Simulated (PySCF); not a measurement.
A series of related molecules.

All values: PBE0/pcSseg-1 (PySCF) at GFN2-xTB geometries, gas phase, one conformer each.

Question: Rank by LUMO energy, highest first.
A. `C1CC(N2[SiH2]CC[SiH2]2)C1`
B. `FC(F)(F)CN1[SiH2]CC[SiH2]1`
C. `C=CN1[SiH2]CC[SiH2]1`

Answer: A (0.74 eV), C (0.54 eV), B (0.35 eV).

Question: Rank by HOMO–LUMO gap, highest first.
A. `N1(C(C)C)[SiH2]CC[SiH2]1`
B. `CCCN1[SiH2]CC[SiH2]1`
C. `C=CCN1[SiH2]CC[SiH2]1`
D. `C=CN1[SiH2]CC[SiH2]1`
E. `C1C[SiH2]N(CC(F)(F)F)[SiH2]1`

Answer: E (7.57 eV), A (7.31 eV), B (7.17 eV), C (7.00 eV), D (6.67 eV).

All values together:

```json
{"SMILES": "CCCN1[SiH2]CC[SiH2]1", "formula": "C5H15NSi2", "μ (D)": "0.19", "HOMO (eV)": "-6.62", "LUMO (eV)": "0.55", "lowest IAO charge (e)": "-0.770 (N)", "highest IAO charge (e)": "+0.874 (Si)", "lowest Hirshfeld charge (e)": "-0.257 (N)", "highest Hirshfeld charge (e)": "+0.365 (Si)"}
{"SMILES": "C=CCN1[SiH2]CC[SiH2]1", "formula": "C5H13NSi2", "μ (D)": "0.42", "HOMO (eV)": "-6.74", "LUMO (eV)": "0.26", "lowest IAO charge (e)": "-0.770 (N)", "highest IAO charge (e)": "+0.874 (Si)", "lowest Hirshfeld charge (e)": "-0.258 (N)", "highest Hirshfeld charge (e)": "+0.365 (Si)"}
{"SMILES": "C1CC(N2[SiH2]CC[SiH2]2)C1", "formula": "C6H15NSi2", "μ (D)": "0.02", "HOMO (eV)": "-6.55", "LUMO (eV)": "0.74", "lowest IAO charge (e)": "-0.771 (N)", "highest IAO charge (e)": "+0.873 (Si)", "lowest Hirshfeld charge (e)": "-0.260 (N)", "highest Hirshfeld charge (e)": "+0.364 (Si)"}
{"SMILES": "CC(C)N1[SiH2]CC[SiH2]1", "formula": "C5H15NSi2", "μ (D)": "0.09", "HOMO (eV)": "-6.64", "LUMO (eV)": "0.67", "lowest IAO charge (e)": "-0.773 (N)", "highest IAO charge (e)": "+0.876 (Si)", "lowest Hirshfeld charge (e)": "-0.254 (N)", "highest Hirshfeld charge (e)": "+0.364 (Si)"}
{"SMILES": "C=CN1[SiH2]CC[SiH2]1", "formula": "C4H11NSi2", "μ (D)": "1.58", "HOMO (eV)": "-6.13", "LUMO (eV)": "0.54", "lowest IAO charge (e)": "-0.717 (N)", "highest IAO charge (e)": "+0.883 (Si)", "lowest Hirshfeld charge (e)": "-0.236 (N)", "highest Hirshfeld charge (e)": "+0.378 (Si)"}
{"SMILES": "FC(F)(F)CN1[SiH2]CC[SiH2]1", "formula": "C4H10F3NSi2", "μ (D)": "2.49", "HOMO (eV)": "-7.22", "LUMO (eV)": "0.35", "lowest IAO charge (e)": "-0.769 (N)", "highest IAO charge (e)": "+0.875 (Si)", "lowest Hirshfeld charge (e)": "-0.263 (N)", "highest Hirshfeld charge (e)": "+0.365 (Si)"}
```

Conformers: `[CH3:1][CH2:2][CH2:3][N:4]1[SiH2:5][CH2:6][CH2:7][SiH2:8]1` with C1–C2–C3–N4 178°, C2–C3–N4–Si5 84°, C3–N4–Si5–C6 171°, N4–Si5–C6–C7 32°, Si5–C6–C7–Si8 -35°, C6–C7–Si8–N4 24°; `[CH2:1]=[CH:2][CH2:3][N:4]1[SiH2:5][CH2:6][CH2:7][SiH2:8]1` with C1–C2–C3–N4 118°, C2–C3–N4–Si5 -79°, C3–N4–Si5–C6 -174°, N4–Si5–C6–C7 -30°, Si5–C6–C7–Si8 34°, C6–C7–Si8–N4 -23°; `[CH2:1]1[CH2:2][CH:3]([N:4]2[SiH2:5][CH2:6][CH2:7][SiH2:8]2)[CH2:9]1` with C2–C3–N4–Si5 146°, C9–C1–C2–C3 16°, C1–C2–C3–N4 -137°, C3–N4–Si5–C6 165°, N4–Si5–C6–C7 25°; `[CH3:1][CH:2]([CH3:3])[N:4]1[SiH2:5][CH2:6][CH2:7][SiH2:8]1` with C1–C2–N4–Si5 97°, C2–N4–Si5–C6 175°, N4–Si5–C6–C7 29°, Si5–C6–C7–Si8 -35°, C6–C7–Si8–N4 27°; `[CH2:1]=[CH:2][N:3]1[SiH2:4][CH2:5][CH2:6][SiH2:7]1` with C1–C2–N3–Si4 176°, C2–N3–Si4–C5 -170°, N3–Si4–C5–C6 -29°, Si4–C5–C6–Si7 36°, C5–C6–Si7–N3 -27°; `[F:1][C:2]([F:3])([F:4])[CH2:5][N:6]1[SiH2:7][CH2:8][CH2:9][SiH2:10]1` with C2–C5–N6–Si7 94°, C5–N6–Si7–C8 -175°, N6–Si7–C8–C9 -22°, Si7–C8–C9–Si10 36°, C8–C9–Si10–N6 -33°.

Time and hardware: 6 timed runs behind this (PBE0/pcSseg-1 NMR shielding; inputs of 18 to 24 atoms) needed 33 to 78 s of wall time each (median 47 s), on one thread of Arm Neoverse V1. The hosts were shared with other jobs.
